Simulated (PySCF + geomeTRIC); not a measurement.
A geometry relaxed with PBE0-D3(BJ)/def2-TZVP (PySCF + geomeTRIC), charge 0, multiplicity 1:

```xyz
12

H     -1.2695    -1.7727     0.7680
C     -0.5318     1.8788    -0.1025
H     -2.3021    -0.7685    -0.2649
H     -1.0575    -1.8076    -0.9810
C      1.6956    -0.2962     0.2097
H     -1.5640     2.1832    -0.2334
H      0.1864     2.6878    -0.0315
H      2.0236    -0.9205    -0.6256
H      2.3531     0.5723     0.2714
C     -1.2907    -1.1563    -0.1346
Si    -0.0715     0.2459    -0.0147
H      1.8125    -0.8849     1.1234
```

**Question.** Write the SMILES of this molecule.

**Answer.** `C=[Si](C)C`
